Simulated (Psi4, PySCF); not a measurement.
Approach curve of the dimer BCl3 ··· F2 (SMILES ClB(Cl)Cl and FF). Monomers: optimised at B3LYP-D3(BJ) (def2-TZVP), held rigid. Orientation: lowest of the rigid-body minima from ten starts at GFN2-xTB. The monomers approach along the line of their centres of mass (distance R); nothing else relaxes.

Computed with: PBE-D3(BJ)/def2-TZVP, counterpoise-corrected (Psi4); RKS-B3LYP/6-31G* = restricted B3LYP/6-31G*, spherical d, no counterpoise correction run with PySCF; MP2/aug-cc-pVDZ = DF-MP2/aug-cc-pVDZ, frozen core, counterpoise-corrected in Psi4; SAPT0/jun-cc-pVDZ, frozen core (Psi4).

Interaction energies in kJ/mol:

| R / Å | PBE-D3(BJ)/def2-TZVP | RKS-B3LYP/6-31G* | MP2/aug-cc-pVDZ |
|---|---|---|---|
| 2.78 | 5.26 | 1.09 | 5.42 |
| 3.00 | -0.95 | -3.94 | -0.80 |
| 3.20 | -3.10 | -4.96 | -2.89 |
| 3.39 | -3.64 | -4.48 | -3.38 |
| 3.63 | -3.40 | -3.14 | -3.13 |
| 3.81 | -2.98 | -2.12 | -2.72 |
| 4.12 | -2.19 | -0.89 | -1.99 |
| 4.40 | -1.58 | -0.34 | -1.45 |
| 4.86 | -0.87 | -0.07 | -0.85 |
| 5.58 | -0.35 | -0.03 | -0.39 |
| 6.63 | -0.12 | -0.01 | -0.15 |
| 7.86 | -0.04 | 0.00 | -0.06 |

Q: What does SAPT0/jun-cc-pVDZ give at the same points?

A: 2.78: 9.50; 3.00: 2.78; 3.20: 0.14; 3.39: -0.88; 3.63: -1.24; 3.81: -1.21; 4.12: -0.96; 4.40: -0.73; 4.86: -0.44; 5.58: -0.21; 6.63: -0.08; 7.86: -0.03 (kJ/mol).
